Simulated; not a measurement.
Values are calculated unless marked as measured or tabulated.
Species: Rf. Configuration: [Rn] 5f14 6d2 7s2. Code: a radial shooting solver on a logarithmic mesh with Libxc functionals. Model: Dirac Kohn-Sham, XLYP, spin-unpolarised, spherical densities, finite nucleus; open shells fill j = l - 1/2 first; Fermi nuclear charge, rms radius 5.95 fm (estimated from 0.836 A^(1/3) + 0.57 fm).

Radial electron density D(r) = 4 pi r^2 rho(r):

r (bohr)  D(r) (e/bohr)
0.001078          50.28
0.001485          70.57
0.002045          95.69
0.002817          124.0
0.003879          151.3
0.005342          170.7
0.007356          175.2
0.01013           164.1
0.01395           151.1
0.01921           158.9
0.02646           190.7
0.03644           206.9
0.05018           181.3
0.0691            174.6
0.09592           206.8
0.1321            171.4
0.1819            139.2
0.2505            156.4
0.345             94.73
0.4751            58.84
0.6543            54.56
0.901             33.26
1.241             17.30
1.709             7.229
2.353             2.716
3.241             1.263
4.463            0.4833
6.146            0.1030
8.464           0.01087
11.66         0.0004922

D(r) has 5 maxima, at r = 0.00679, 0.0350, 0.0990, 0.239, 0.540 bohr, and minima at 0.0151, 0.0613, 0.173, 0.487 bohr, inside which lie 2.16, 10.70, 30.41, 63.85 electrons.

The calculation behind this needed 0.32 s of wall time on one thread of Arm Neoverse N1. The host was shared, so the time is rough.
